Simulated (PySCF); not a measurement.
## Ionisation energy of Po⁺ by level of theory

Po⁺ [Xe] 4f14 5d10 6s2 6p3 (4S) → Po²⁺ [Xe] 4f14 5d10 6s2 6p2 (3P), as a difference of total energies. Computed with PySCF 2.14 in aug-cc-pwCVTZ-DK3, with scalar relativity by spin-free X2C-1e. The calculations carry no spin-orbit coupling.

| method | ionisation energy (eV) |
| --- | --- |
| UHF | 17.476 |
| PW91 | 17.910 |
| TPSS | 17.815 |

Spin-orbit coupling is strong in these open shells (close to jj coupling). The scalar numbers leave it out and a first-order estimate fails, so it can dominate the gap to the real levels.

For comparison: 19.3 ± 1.7 eV (semi-empirical (NIST evaluation); NIST Atomic Spectra Database, ionization energies).
